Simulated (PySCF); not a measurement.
# Highest orbital energy against ionisation energy along the 6p block

Calculated with PySCF 2.14, no spin-orbit coupling. Each cell gives −ε(HOMO) / ΔSCF in eV; NIST values include spin-orbit coupling, (s) semi-empirical, (t) theoretical.

| species | UHF | LDA | PBE | PBE0 | r2SCAN | NIST (lowest levels) |
| --- | --- | --- | --- | --- | --- | --- |
| Tl (def2-QZVPPD with the def2 core potential (60 electrons), ECP) | 5.251 / 5.014 | 2.763 / 5.584 | 2.694 / 5.426 | 3.436 / 5.442 | 2.907 / 5.505 | 6.108 |
| Pb (def2-QZVPPD with the def2 core potential (60 electrons), ECP) | 6.942 / 6.563 | 4.007 / 7.159 | 3.918 / 6.977 | 4.796 / 7.014 | 4.198 / 7.094 | 7.417 |
| Bi (def2-QZVPPD with the def2 core potential (60 electrons), ECP) | 8.682 / 8.204 | 5.283 / 8.751 | 5.191 / 8.564 | 6.203 / 8.636 | 5.558 / 8.759 | 7.286 |
| Po (def2-QZVPPD with the def2 core potential (60 electrons), ECP) | 7.967 / 7.266 | 5.163 / 8.612 | 4.993 / 8.309 | 5.943 / 8.287 | 5.192 / 8.257 | 8.418 |
| At (def2-QZVPPD with the def2 core potential (60 electrons), ECP) | 9.775 / 8.972 | 6.527 / 10.259 | 6.350 / 9.947 | 7.424 / 9.958 | 6.600 / 9.923 | 9.318 |
| Rn (def2-QZVPPD with the def2 core potential (60 electrons), ECP) | 11.631 / 10.744 | 7.913 / 11.914 | 7.740 / 11.605 | 8.943 / 11.659 | 8.074 / 11.660 | 10.748 |

Task: How far is −ε(HOMO) from ΔSCF on average for each method, and why?

Result: UHF 0.58 eV; LDA -3.44 eV; PBE -3.32 eV; PBE0 -2.38 eV; r2SCAN -3.11 eV. Hartree-Fock orbital energies lack relaxation and so exceed the ΔSCF value; semilocal functionals have convex E(N) from self-interaction, so their HOMO lies far too high; exact exchange moves hybrids part of the way back.

Timing: of two of the runs behind this (PySCF), the shorter took 1.3 s of wall time and the longer 4.6 s, on one thread of Arm Neoverse V2. The hosts were shared with other jobs, which can slow a run. Work shared with other runs, such as the integrals, isn't counted.
